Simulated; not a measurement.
All-electron atom: Co+ in [Ar] 3d8. All-electron calculation, Dirac Kohn-Sham, PBE, spin-unpolarised, spherical densities, finite nucleus; open shells are shared between the two j in proportion to 2j + 1; Fermi nuclear charge, rms radius 3.7875 fm. Program: a radial shooting solver on a logarithmic mesh with Libxc functionals.

Normalised radial functions P(r) = r R(r) (large component), r in bohr:

r          3d3/2    4s1/2
0.00213   0.0000   0.0179
0.002819  0.0000   0.0231
0.003729  0.0000   0.0296
0.004934  0.0000   0.0377
0.006529  0.0001   0.0474
0.008639  0.0001   0.0586
0.01134   0.0003   0.0707
0.015     0.0006   0.0832
0.01985   0.0012   0.0940
0.02627   0.0027   0.0996
0.03475   0.0057   0.0956
0.04562   0.0116   0.0771
0.06036   0.0237   0.0382
0.07986   0.0468  -0.0216
0.1057    0.0888  -0.0937
0.1398    0.1597  -0.1552
0.185     0.2697  -0.1707
0.2428    0.4173  -0.1106
0.3213    0.5986   0.0302
0.4251    0.7753   0.1964
0.5624    0.8964   0.2866
0.7442    0.9153   0.2140
0.9846    0.8280  -0.0202
1.292     0.6771  -0.3140
1.71      0.4987  -0.5622
2.263     0.3295  -0.6602
2.994     0.1895  -0.5820
3.961     0.0899  -0.3869
5.241     0.0322  -0.1833
6.879     0.0082  -0.0591
9.102     0.0012  -0.0110
12.04     0.0001  -0.0011

3d3/2: eigenvalue -12.348 eV, 0 radial nodes, <r> = 1.13 bohr, 90 % of the charge inside 2.04 bohr. 4s1/2 (empty): eigenvalue -11.158 eV, 3 radial nodes at r = 0.0729, 0.305, 0.965 bohr, <r> = 2.76 bohr, 90 % of the charge inside 4.16 bohr.

Time and hardware: the run behind this took 0.15 s on one thread of Arm Neoverse N1. The host was shared, so the time is rough.
